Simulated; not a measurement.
The numbers below are computed, except where a source is named.
Isoelectronic series with 12 electrons, all held in the configuration [Ne] 3s2, which need not be the ground one along the series. Code: a radial shooting solver on a logarithmic mesh with Libxc functionals. Model: scalar-relativistic Kohn-Sham, LDA (Slater exchange, Perdew-Wang correlation), spin-polarised, spherical densities, finite nucleus; Fermi nuclear charge, rms radius of each element as measured or else 0.836 A^(1/3) + 0.57 fm. Total energies (hartree) and mean radii <r> (bohr) (* marks an orbital that is empty in some or all of the ions):

| ion | E (hartree) | 4s* | 3p* | 3s | 2p |
|---|---|---|---|---|---|
| Np81+ | -19454.8413 | 0.2516 | 0.1362 | 0.1352 | 0.05187 |
| Am83+ | -20452.0967 | 0.2444 | 0.1327 | 0.1311 | 0.05052 |
| Bk85+ | -21487.7460 | 0.2374 | 0.1293 | 0.1272 | 0.04923 |
| Es87+ | -22561.3052 | 0.2307 | 0.1261 | 0.1234 | 0.04799 |
| Md89+ | -23675.2803 | 0.2242 | 0.1230 | 0.1198 | 0.04679 |
| Lr91+ | -24831.5842 | 0.2180 | 0.1200 | 0.1163 | 0.04564 |
| Db93+ | -26033.1491 | 0.2119 | 0.1171 | 0.1128 | 0.04454 |
| Bh95+ | -27282.0591 | 0.2061 | 0.1143 | 0.1095 | 0.04347 |
| Mt97+ | -28580.3671 | 0.2004 | 0.1117 | 0.1062 | 0.04244 |
| Rg99+ | -29931.9272 | 0.1948 | 0.1091 | 0.1030 | 0.04144 |
| Mc103+ | -32808.4303 | 0.1842 | 0.1042 | 0.09693 | 0.03955 |

Estimate the row of Ts105+.

Answer. E (hartree) -34341.1933; 4s* 0.1790; 3p* 0.1019; 3s 0.09397; 2p 0.03865.

Run times: 12 timed runs behind this took 0.1 to 0.13 s of wall time each (median 0.11 s), on one thread (processor not recorded).
